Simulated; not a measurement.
Reading a saddle point

A first-order saddle point of C₂H₉AlS, singlet, PBE0-D4/def2-TZVP, with one imaginary mode of 828i cm⁻¹:

```
13
angstrom
Al -0.1061 -0.1506 -0.1729
S 1.7719 1.1961 -1.0242
C -1.3194 1.0019 0.8327
C 0.6579 -1.8611 0.3717
H 0.6059 0.5226 -1.7957
H -0.4249 -0.1244 -1.8434
H 1.0834 2.3483 -0.9644
H -0.8646 1.3176 1.7771
H -1.5911 1.9032 0.2766
H -2.2490 0.4797 1.0794
H 1.1848 -1.7677 1.3266
H -0.1195 -2.6209 0.5003
H 1.3706 -2.2447 -0.3638
```

Program: an electronic-structure code. Basis: def2-TZVPP and def2-QZVPP. Cores are frozen in the correlated methods. Extrapolation: Hartree–Fock as exp(−7.88 √X), correlation as X^−2.97.

Which contacts change along the imaginary mode, and what lies on either side? (A judgement: the text doesn't fix the answer.)

By the calculation: The step is C₂H₇AlS ([CH3][Al]([CH3])[SH]) + H₂ → C₂H₇Al ([CH3][AlH][CH3]) + H₂S (still joined by a long Al–S bond), with the molecules in contact on both sides. Shortening one way: Al1–H6, S2–H5; lengthening the same way: Al1–S2, H5–H6.
| pair | one side (Å) | saddle (Å) | other side (Å) |
| --- | --- | --- | --- |
| Al1–H6 | 2.58 | 1.70 | 1.61 |
| S2–H5 | 3.19 | 1.55 | 1.34 |
| Al1–S2 | 2.20 | 2.46 | 2.58 |
| H5–H6 | 0.75 | 1.22 | 3.14 |

Which side is lower, and how far does the saddle lie above each? (Judge from chemistry; the value comes from the calculation.)

By the calculation: The side with Al1–S2, H5–H6 short is lower by 0.699 eV; the saddle lies 1.219 eV above it and 0.519 eV above the other (CCSD(T) at an estimated basis limit (MP2 extrapolated from triple and quadruple zeta, plus CCSD(T) − MP2 in triple zeta); electronic energies).

T1 diagnostic: at most 0.011.

Labels in which every atom is bracketed show which atoms are joined, not bond orders.

For scale, one of the runs: CCSD(T)/def2-TZVPP, 272 basis functions, launched by `dft run in.yaml --threads 4 --pin off --events-out ev --progress --plain --max-ram 9574MiB`. The run took 2.2 min on 4 CPU threads of an Arm Neoverse V2 (shared host), with 6.8 GiB of host memory at its peak.
